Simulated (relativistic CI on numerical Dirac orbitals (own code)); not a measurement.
Calculated at this level of theory: Dirac-Coulomb-Breit CI, KLI orbitals optimised for each configuration, model QED (radiative potential, 1s self-energy scaled to tabulated hydrogen-like ionisation energies), unscaled Slater integrals (own radial code, finite nucleus).

The strongest absorption lines from the ground level of an ion, among the configurations computed and to levels below about 253 eV (vacuum wavelength in Å, gf): 57.255 (0.57), 57.538 (13), 57.604 (1), 58.387 (7), 64.223 (0.72), 72.347 (1.2), 72.389 (0.95), 73.966 (1.2).

Question: Which ion is it?
A. Lr XXXIII
B. Lr XXXV
C. Bk XXVII
D. Fm XXX

Answer: A. Lr XXXIII has 71 electrons and the ground level 5s2 5p6 5d3 4F_3/2; the strongest line goes to 5s2 5p6 5d2 5f 2F°_5/2. The pattern of lines fixes the number of electrons, and along that sequence the line energies rise steadily with the charge (about as its square where n changes within one kind of shell, about linearly where n is kept but much faster in heavy ions where fine structure, which grows about as Z⁴, sets the gap, and irregularly where shells cross), which fixes Z. Configurations outside the model, such as inner-shell arrays, can give stronger lines. At this charge energies of transitions that change n are usually good to better than 1 %, and those within a shell (Δn = 0) to a few per cent. Terms inside the open d or f shell come out 10 to 20 % too wide with unscaled integrals.

LS names give the leading component of a level, which can be under half, so a name can repeat, a term be missing and a line seem to break the LS rules.

Run time: the calculation behind this needed 2.2 s on one thread of Intel Xeon 6975P-C (Granite Rapids). The host was shared, so the time is rough.
